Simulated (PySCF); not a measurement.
Geometry:
```tsv
atom	x (Å)	y (Å)	z (Å)
Ge1	0.374	1.624	0.452
H2	0.477	1.601	1.994
H3	1.794	1.690	-0.162
C4	-0.785	3.049	-0.163
H5	-1.794	2.913	0.252
H6	-0.852	3.030	-1.260
H7	-0.400	4.028	0.156
O8	-0.391	0.120	-0.134
C9	0.327	-1.089	-0.249
C10	-0.431	-1.975	-1.221
C11	0.512	-1.750	1.109
H12	1.333	-0.889	-0.677
H13	-1.432	-2.199	-0.822
H14	0.100	-2.923	-1.394
H15	-0.556	-1.460	-2.184
H16	1.089	-1.106	1.791
H17	-0.470	-1.939	1.570
H18	1.048	-2.707	1.018
```

Geometry: PBE0-D3(BJ)/def2-SVP; GIAO shifts from PySCF 2.14.0 with density-fitted response routines, gas phase, non-relativistic, averaged over equivalent atoms.

At PBE0/pcSseg-1 (pcSseg-2 on Ge) (208 basis functions, 84 s wall time on 1 thread of an AMD EPYC, shared host):
| atoms | δ (ppm) |
| --- | --- |
| H2/H3 | 5.13 |
| H12 | 3.66 |
| H13/H14/H15/H16/H17/H18 | 1.14 |
| H5/H6/H7 | 0.52 |
| C9 | 71.1 |
| C10/C11 | 27.0 |
| C4 | -2.8 |
| O8 | 65.1 |

δ = σ(ref) − σ, references computed at the same level: 1H (31.27 ppm) and 13C (184.41 ppm) vs TMS; H2O for 17O (334.56 ppm).

Estimate the result of repeating the calculation with PBE/pcSseg-1 (pcSseg-2 on Ge).

## Answers


```
                  atoms  δ at PBE/pcSseg-1 (pcSseg-2 on Ge)  change
                  H2/H3                                5.38   +0.25
                    H12                                3.92   +0.26
H13/H14/H15/H16/H17/H18                                1.15   +0.01
               H5/H6/H7                                0.55   +0.03
                     C9                                75.0    +3.9
                C10/C11                                27.4    +0.4
                     C4                                -2.1    +0.7
                     O8                                85.7   +20.6
```

Scale: 1H (σref 31.20), 13C (σref 180.03) against TMS; H2O for 17O (σref 334.63) (reference shieldings calculated alike).

The largest change is at O8 (oxygen bonded to C, Ge). Cost: 208 basis functions, 98 s wall time on 1 thread of an AMD EPYC, shared host. The order of the carbon signals is the same at both levels.

Relativistic effects, spin–orbit coupling among them, are left out; they matter for Ge and for the light atoms bonded to it. Experimental scales use liquid or dissolved standards, which lie at an offset from isolated H2O (liquid H2O: subtract about 36 ppm).
